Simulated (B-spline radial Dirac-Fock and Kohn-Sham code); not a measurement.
# X-ray lines that fill the 1s vacancy in Cm⁺

System: Cm⁺, 1s2 2s2 2p6 3s2 3p6 3d10 4s2 4p6 4d10 4f14 5s2 5p6 5d10 5f6 6s2 6p6 6d1 7s2 (not the ground configuration).

These are calculated numbers from a radial atomic solver; the model is one-electron (LDA, Dirac) transition rates at Dirac-Fock energies.

| line | multipole | energy (eV) | rate (s⁻¹) | share (%) |
| --- | --- | --- | --- | --- |
| K-L1 | M1 | 103697.2 | 2.60e+14 | 0.159 |
| K-L2 | E1 | 104577.1 | 4.93e+16 | 30.1 |
| K-L3 | E1 | 109259.4 | 7.74e+16 | 47.3 |
| K-M1 | M1 | 121883.2 | 8.37e+13 | 0.0512 |
| K-M2 | E1 | 122281.9 | 8.88e+15 | 5.42 |
| K-M3 | E1 | 123381.8 | 1.77e+16 | 10.8 |
| K-M4 | E2 | 124001.7 | 3.45e+14 | 0.211 |
| K-M5 | E2 | 124216.7 | 3.84e+14 | 0.235 |
| K-N1 | M1 | 126537.1 | 2.49e+13 | 0.0152 |
| K-N2 | E1 | 126719.8 | 2.25e+15 | 1.37 |
| K-N3 | E1 | 127015.3 | 4.67e+15 | 2.86 |
| K-N4 | E2 | 127304.4 | 1.05e+14 | 0.0640 |
| K-N5 | E2 | 127358.0 | 1.17e+14 | 0.0716 |
| K-O2 | E1 | 127914.7 | 5.67e+14 | 0.347 |
| K-O3 | E1 | 127987.3 | 1.18e+15 | 0.719 |
| K-O4 | E2 | 128100.6 | 2.34e+13 | 0.0143 |
| K-O5 | E2 | 128111.6 | 2.60e+13 | 0.0159 |
| K-P2 | E1 | 128201.4 | 1.07e+14 | 0.0651 |
| K-P3 | E1 | 128214.5 | 2.05e+14 | 0.125 |

The listed lines hold 100.0 % of the radiative rate. The radiative width is 108 eV in the length form and 110 eV in the velocity form; the two differ because the transition energies are not eigenvalue differences of the potential that gave the orbitals. Kα2/Kα1 is 0.637 and Kβ/Kα is 0.289.
